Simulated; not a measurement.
Cu V, 25 electrons, occupied as [Ne] 3s2 3p4 3d7 4d2 (not the ground configuration).

All-electron calculation, scalar-relativistic Kohn-Sham, HCTH/407, spin-polarised, spherical densities, point nucleus; open shells are filled with parallel spins first. Program: a radial shooting solver on a logarithmic mesh with Libxc functionals.

Energy parts (hartree):
| part | energy |
|---|---|
| total | -1642.23616 |
| kinetic | 1666.70474 |
| electron-nucleus | -3867.08603 |
| Hartree | 623.37937 |
| exchange-correlation | -65.23424 |

Orbitals (lengths in bohr, moments of r in powers of bohr; r(max) is where P^2 peaks; r(90%) holds 90 % of the orbital's charge):
\begin{tabular}{lrrrrrr}
orbital & occ. & eigenvalue (hartree) & r(max) & <r^4> & <r^2> & r(90%) \\ \hline
1s up & 1 & -329.2693 & 0.03414 & 0.00003445 & 0.003660 & 0.0932 \\
1s down & 1 & -329.2180 & 0.03414 & 0.00003443 & 0.003659 & 0.0932 \\
2s up & 1 & -43.12080 & 0.1966 & 0.007400 & 0.06525 & 0.364 \\
2s down & 1 & -42.97664 & 0.1964 & 0.007310 & 0.06491 & 0.363 \\
2p up & 3 & -37.82900 & 0.1580 & 0.005497 & 0.05216 & 0.337 \\
2p down & 3 & -37.69056 & 0.1579 & 0.005424 & 0.05187 & 0.336 \\
3s up & 1 & -7.97290 & 0.6032 & 0.4419 & 0.5319 & 1.01 \\
3s down & 1 & -7.61663 & 0.6054 & 0.4633 & 0.5423 & 1.02 \\
3p up & 3 & -6.36973 & 0.6033 & 0.5304 & 0.5669 & 1.06 \\
3p down & 1 & -6.01807 & 0.6068 & 0.5706 & 0.5840 & 1.08 \\
3d up & 5 & -3.75045 & 0.5528 & 0.8067 & 0.6355 & 1.17 \\
3d down & 2 & -3.41653 & 0.5600 & 0.9563 & 0.6852 & 1.22 \\
4s up & 0 & -2.18997 & 1.607 & 17.83 & 3.503 & 2.55 \\
4s down & 0 & -2.09587 & 1.652 & 11.65 & 2.981 & 2.25 \\
4p up & 0 & -1.78850 & 1.777 & 26.66 & 4.270 & 2.82 \\
4p down & 0 & -1.64377 & 1.763 & 13.71 & 3.235 & 2.34 \\
4d up & 2 & -1.20430 & 2.179 & 60.91 & 6.389 & 3.45 \\
4d down & 0 & -0.88568 & 1.903 & 17.83 & 3.615 & 2.48 \\
4f up & 0 & -0.74224 & 2.656 & 178.0 & 10.63 & 4.57 \\
5d up & 0 & -0.61083 & 4.879 & 930.1 & 26.19 & 6.76 \\
\end{tabular}

The highest occupied level is 4d up at -32.771 eV. The configuration is held as typed, so some empty levels lie below it. Spin moment in Bohr magnetons: 7. Summed over all electrons, <r^2> = 21.13 bohr^2, which gives a Langevin (diamagnetic) susceptibility term of -16.7 x 10^-6 cm^3/mol.

The calculation behind this needed 0.31 s (wall time) on one thread (processor not recorded).
